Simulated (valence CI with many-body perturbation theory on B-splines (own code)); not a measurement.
Values are calculated unless marked as measured or tabulated.
# Energy levels of Db

Level of theory: valence CI with perturbative core correlation (CI+MBPT): five valence electrons over a frozen Dirac-Fock core [Rn] 5f14, a basis of 7 s, 7 p, 8 d, 6 f, 4 g, 1 h functions for each j, with the one-electron correlation potential Σ1, the two-electron term Σ2, the three-electron term Σ3, Breit, model QED; selected CI, second order for the rest (own B-spline code, finite nucleus).

With an open or low-lying d shell, typical errors are a few hundred cm⁻¹, and configurations can be misplaced against each other by 1,000 to 3,000. Among the levels kept, up to 1600 cm⁻¹ of a level comes from second order outside the variational space, and about a tenth of that is noise between levels of different J, which matters for small intervals.

Levels 1 to 35 of 35, with energies above the lowest level, 6d3 7s2 4F_3/2. "Leading %" is the weight of the configuration and term that name the level; weights of strongly mixed levels are sums over their largest components and can fall short. In the jj column 3d3/2^4 stands for four electrons in 3d with j = 3/2.

```csv
No.,Configuration,Term,J,E (eV),Leading %,Second component,Leading jj
1,6d3 7s2,4F,3/2,0.0000,63,20 % 6d3 7s2 2D,6d3/2^3 7s^2 (75 %)
2,6d3 7s2,4F,5/2,0.5943,82,7 % 6d3 7s2 2D,6d3/2^2 6d5/2 7s^2 (84 %)
3,6d3 7s2,4P,3/2,0.9541,40,24 % 6d3 7s2 2P,6d3/2^2 6d5/2 7s^2 (75 %)
4,6d2 7s2 7p,4G°,5/2,0.9738,48,29 % 6d2 7s2 7p 2F°,6d3/2^2 7s^2 7p1/2 (85 %)
5,6d3 7s2,4F,7/2,0.9810,66,19 % 6d3 7s2 2G,6d3/2^2 6d5/2 7s^2 (60 %)
6,6d3 7s2,4P,1/2,1.026,56,20 % 6d3 7s2 2P,6d3/2^2 6d5/2 7s^2 (72 %)
7,6d3 7s2,4F,9/2,1.191,38,36 % 6d3 7s2 2G,6d3/2^2 6d5/2 7s^2 (69 %)
8,6d2 7s2 7p,4F°,3/2,1.557,39,20 % 6d2 7s2 7p 2D°,6d3/2^2 7s^2 7p1/2 (67 %)
9,6d3 7s2,4P,5/2,1.700,70,9 % 6d4 7s 4P,6d3/2 6d5/2^2 7s^2 (45 %)
10,6d3 7s2,2G,7/2,1.736,61,22 % 6d3 7s2 4F,6d3/2 6d5/2^2 7s^2 (67 %)
11,6d2 7s2 7p,4D°,1/2,1.740,21,18 % 6d2 7s2 7p 2S°,6d3/2^2 7s^2 7p1/2 (47 %)
12,6d3 7s2,2D,3/2,1.897,36,27 % 6d3 7s2 4P,6d3/2 6d5/2^2 7s^2 (76 %)
13,6d3 7s2,2H,9/2,1.923,46,38 % 6d3 7s2 4F,6d3/2 6d5/2^2 7s^2 (55 %)
14,6d2 7s2 7p,2D°,5/2,2.000,18,18 % 6d2 7s2 7p 4G°,6d3/2 6d5/2 7s^2 7p1/2 (72 %)
15,6d3 7s2,2P,1/2,2.013,58,10 % 6d4 7s 6D,6d3/2 6d5/2^2 7s^2 (59 %)
16,6d2 7s2 7p,4G°,7/2,2.022,62,7 % 6d2 7s2 7p 2F°,6d3/2 6d5/2 7s^2 7p1/2 (75 %)
17,6d2 7s2 7p,4D°,1/2,2.037,26,18 % 6d2 7s2 7p 4P°,6d3/2 6d5/2 7s^2 7p1/2 (56 %)
18,6d2 7s2 7p,4D°,3/2,2.038,24,18 % 6d2 7s2 7p 2D°,6d3/2 6d5/2 7s^2 7p1/2 (56 %)
19,6d3 7s2,2D,5/2,2.243,69,13 % 6d4 7s 2D,6d3/2 6d5/2^2 7s^2 (50 %)
20,6d2 7s2 7p,4F°,5/2,2.354,33,9 % 6d3 7s 7p 6G°,6d3/2 6d5/2 7s^2 7p1/2 (38 %)
21,6d4 7s,6D,1/2,2.374,59,15 % 6d3 7s2 4P,6d3/2^4 7s (33 %)
22,6d3 7s 7p,6G°,3/2,2.461,36,17 % 6d2 7s2 7p 4D°,6d3/2^3 7s 7p1/2 (30 %)
23,6d3 7s2,2H,11/2,2.546,90,,6d3/2 6d5/2^2 7s^2 (90 %)
24,6d4 7s,6D,3/2,2.587,77,8 % 6d4 7s 4P,6d3/2^3 6d5/2 7s (59 %)
25,6d3 7s2,2F,5/2,2.595,63,10 % 6d3 7s2 2D,6d3/2 6d5/2^2 7s^2 (53 %)
26,6d2 7s2 7p,4G°,9/2,2.658,22,16 % 6d2 7s2 7p 2H°,6d3/2 6d5/2 7s^2 7p1/2 (62 %)
27,6d3 7s2,2F,7/2,2.746,70,11 % 6d4 7s 2F,6d3/2 6d5/2^2 7s^2 (73 %)
28,6d3 7s 7p,6G°,3/2,2.789,26,10 % 6d2 7s2 7p 2D°,6d3/2^3 7s 7p1/2 (23 %)
29,6d2 7s2 7p,4F°,7/2,2.824,26,24 % 6d2 7s2 7p 2G°,6d3/2^2 7s^2 7p3/2 (33 %)
30,6d4 7s,6D,5/2,2.845,86,,6d3/2^2 6d5/2^2 7s (56 %)
31,6d2 7s2 7p,4D°,1/2,2.873,63,7 % 6d2 7s2 7p 2P°,6d3/2^2 7s^2 7p3/2 (58 %)
32,6d3 7s2,2G,9/2,2.876,46,28 % 6d3 7s2 2H,6d5/2^3 7s^2 (68 %)
33,6d3 7s 7p,6G°,5/2,2.916,34,21 % 6d2 7s2 7p 4D°,6d3/2^2 6d5/2 7s 7p1/2 (43 %)
34,6d3 7s2,2P,3/2,2.935,48,20 % 6d3 7s2 2D,6d5/2^3 7s^2 (58 %)
35,6d2 7s2 7p,4F°,3/2,2.963,19,14 % 6d2 7s2 7p 2P°,6d3/2^2 7s^2 7p3/2 (38 %)
```

Names give the largest LS component (configuration and term), which can be under half, so a name can repeat, a term be missing and a line seem to break the LS rules; names also repeat where a configuration has a term twice.

The ionisation energy to 6d2 7s2 3F_2 of the next ion comes out as 7.0557 eV (NIST: 6.8 ± 0.5 eV (theoretical)). All 35 levels together are meant to be complete up to 2.985 eV.

Timing: the calculation behind this took 9.1 min (wall time) on one thread of Arm Neoverse N1. The host was shared with other jobs, which can slow a run.
